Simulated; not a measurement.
Gas-phase electronic energies from the program, PBE0-D4/def2-TZVP geometries. CCSD(T)/CBS is the MP2 limit (def2-TZVPP, def2-QZVPP) plus CCSD(T) − MP2 in def2-TZVPP, frozen cores. This one scheme is used for every species. Functionals use def2-TZVPP. B3LYP here is the variant with VWN-RPA as its local correlation; programs differ in this. Each species was taken in one conformer, which may not be the lowest.

Reaction (formal hydrolysis of a B–N bond): `F/C=N\B[SiH3]` + H₂O → `OB[SiH3]` + `N=CF`

| level | ΔE (kJ/mol) | difference from CCSD(T)/CBS |
| --- | --- | --- |
| LDA (SPW92) | 0.1 | 17.9 |
| B97M-V | -16.2 | 1.6 |
| B3LYP-D4 | -11.5 | 6.3 |
| BHLYP-D4 | -19.4 | -1.6 |
| ωB97X-V | -23.7 | -5.9 |
| ωB97M-V | -21.3 | -3.5 |
| PBE | -7.6 | 10.2 |
| BLYP | -12.2 | 5.6 |
| r2SCAN | -11.3 | 6.5 |
| PBE0 | -13.0 | 4.8 |
| r2SCAN0 | -15.1 | 2.7 |
| CAM-B3LYP | -20.6 | -2.8 |
| MP2/def2-TZVPP | -17.7 | 0.1 |
| CCSD/def2-TZVPP | -25.6 | -7.8 |
| CCSD(T)/def2-TZVPP | -22.7 | -4.9 |
| HF/def2-QZVPP | -38.7 | -20.9 |
| CCSD(T)/CBS | -17.8 | 0 |

Largest T1 diagnostic among the species: 0.015.

From PBE to PBE0 (25 % exact exchange), in def2-TZVPP and without D4, ΔE moves by −5.4 kJ/mol. The D4 term adds +4.1 kJ/mol with B3LYP and +2.5 kJ/mol with PBE0; it sums over pairs of atoms, weighted by their polarisabilities, and B3LYP, whose exchange is more repulsive, gets the larger term. In def2-TZVPP, CCSD(T) changes the Hartree–Fock value by +16.1 kJ/mol (the triples alone add +2.8 kJ/mol) and MP2 changes it by +21.1 kJ/mol.

CCSD(T)/CBS has its own doubt, a few kJ/mol and more with outer-core shells, so smaller differences from it don't rank the levels.

Wall times of runs on species here (3 to 10 atoms): PBE0-D4/def2-TZVPP single point (4 runs), 0.2 to 2.7 s each on 2 to 4 threads; wB97X-V/def2-TZVPP single point (4 runs), 0.5 to 7 s each on 2 to 4 threads; CCSD(T)/def2-TZVPP single point (4 runs), 0.3 s to 2.1 min each on 2 to 4 threads; CCSD(T)/def2-QZVPP single point (2 runs), 1.4 s to 5.7 min each on 2 threads. They ran on Arm Neoverse V1 or Arm Neoverse V2 (where recorded). Some hosts were shared, and the program was a development build.
